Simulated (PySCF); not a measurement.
Trends in electronic spectra. Level of theory: TDDFT PBE0/def2-SVPD, vertical, gas phase, core orbitals frozen in the response in PySCF 2.14.0, density-fitted response routines. Geometries: GFN2-xTB; one conformer of each isolated species. Triplets are in the Tamm–Dancoff approximation.

Problem. Rank by computed lowest singlet excitation energy, lowest first.
A. `FC1=C[C@H](F)C=C1`
B. `C#C/C(=C\F)CF`
C. `FC1=CCC=C1F`
D. `Cl[SiH2][SiH2]C1(Cl)CC1`

Solution. A (4.47 eV), C (5.30 eV), B (5.70 eV), D (6.17 eV).

```tsv
SMILES	S1 (eV)	HOMO (eV)	α (au)	first f ≥ 0.01 (nm)	T1 (eV)	f (S1)	S1 mainly
FC1=C[C@H](F)C=C1	4.47	-6.99	55.5	277	2.69	0.044	H→L (98%)
FC1=CCC=C1F	5.30	-6.81	56.0	234	3.16	0.096	H→L (98%)
C#C/C(=C\F)CF	5.70	-7.28	61.5	214	3.49	0.000	H-1→L (93%)
Cl[SiH2][SiH2]C1(Cl)CC1	6.17	-7.94	114.4	201	5.59	0.017	H→L (86%)
```

H and L stand for HOMO and LUMO.

- `FC1=C[C@H](F)C=C1`: Löwdin shares by element: HOMO carbon 82% or more (atoms not listed hold the other 18%); LUMO carbon 72% or more (atoms not listed hold the other 28%).
- `FC1=CCC=C1F`: Löwdin shares by element: HOMO carbon 80% or more (atoms not listed hold the other 20%); LUMO carbon 72% or more (atoms not listed hold the other 28%).
- `C#C/C(=C\F)CF`: Löwdin shares by element: HOMO carbon 81% or more (atoms not listed hold the other 19%); LUMO carbon 79% or more (atoms not listed hold the other 21%).
- `Cl[SiH2][SiH2]C1(Cl)CC1`: Löwdin shares by element: HOMO chlorine 33% or more, carbon 31% or more, silicon 7% or more (atoms not listed hold the other 28%); LUMO silicon 54%, chlorine 19% or more, hydrogen 7% or more (atoms not listed hold the other 20%).

Run times: 4 timed runs behind this (TDDFT PBE0/def2-SVPD; inputs of 11 to 15 atoms) needed 16 to 85 s of wall time each, on one thread of Arm Neoverse N1 (where recorded). Some hosts were shared with other jobs.
